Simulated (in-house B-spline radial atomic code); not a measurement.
**Response and correlation of the americium ion Am⁹¹⁺**

Closed shell [He] 2s2. Computed with an all-electron radial atomic-structure program (B-spline basis): Dirac-Hartree-Fock, relativistic RPA (time-dependent Dirac-Hartree-Fock) for the response and second-order many-body perturbation theory for correlation, no-pair Dirac-Coulomb Hamiltonian, finite nucleus.

Command:
```bash
python run_mb.py task.json out
```
Settings (nuclear radius in fm, box in bohr, cutoff in hartree):
```
basis_form          2
Z                   95
core_configuration  [He] 2s2
rms_radius          5.9048
mass_number         243
speed_of_light      137.036
box_radius          1.208
lmax                7
intervals           53
virtual_cutoff      225625.0
```

Run time, properties included: 0.3 s on 1 thread of Intel(R) Xeon(R) Platinum 8259CL CPU @ 2.50GHz, with other jobs on the host.

```
multipole (bohr³, bohr⁵, bohr⁷)   uncoupled  coupled RPA
                         dipole  4.1884e-05            ?
                     quadrupole   1.739e-08   1.7586e-08
                       octupole  7.9828e-11   8.0449e-11
```

Task: What is the coupled dipole polarisability?

Result: 6.7531e-05 atomic units, +61 % against the uncoupled value.

Task: Which subshells carry the dipole polarisability?

Result: 2s1/2 100.0 %, 1s1/2 0.0 %.

Task: What does the dipole shielding factor come to?

Result: The dipole shielding factor is 0.041, against the exact N/Z = 4/95 = 0.042 of the non-relativistic theorem.

Dipole polarisability at imaginary frequency:

| u (Eh) | α(iu) (bohr³) |
| --- | --- |
| 0 | 6.753e-05 |
| 17.6 | 2.867e-05 |
| 44.1 | 1.567e-05 |
| 88.2 | 1.178e-05 |
| 132 | 9.603e-06 |
| 176 | 7.844e-06 |
| 265 | 5.346e-06 |
| 353 | 3.875e-06 |
| 441 | 2.967e-06 |
| 618 | 1.95e-06 |
| 882 | 1.233e-06 |
| 1320 | 7.118e-07 |
| 1760 | 4.707e-07 |
| 2650 | 2.551e-07 |
| 4410 | 1.15e-07 |
| 8820 | 3.56e-08 |

Task: What dispersion coefficients follow for two such ions (the dispersion part alone)?

Result: C6 = (3/π)∫α(iu)²du = 7.59e-08 hartree·bohr⁶ and C8 = 3.971e-10 hartree·bohr⁸.

Second-order correlation energy by the highest angular momentum of the excited pair (hartree): s -0.03281, p -0.2639, d -0.01115, f -0.002902, g -0.001077, h -0.0004907, i -0.0002364, k -0.0001331.

Task: What is the second-order correlation energy at the partial-wave limit?

Result: The listed waves sum to -0.31272 hartree; extrapolating the increments as (l + 1/2)⁻⁴ gives -0.31299 hartree, -2.13 eV per electron.
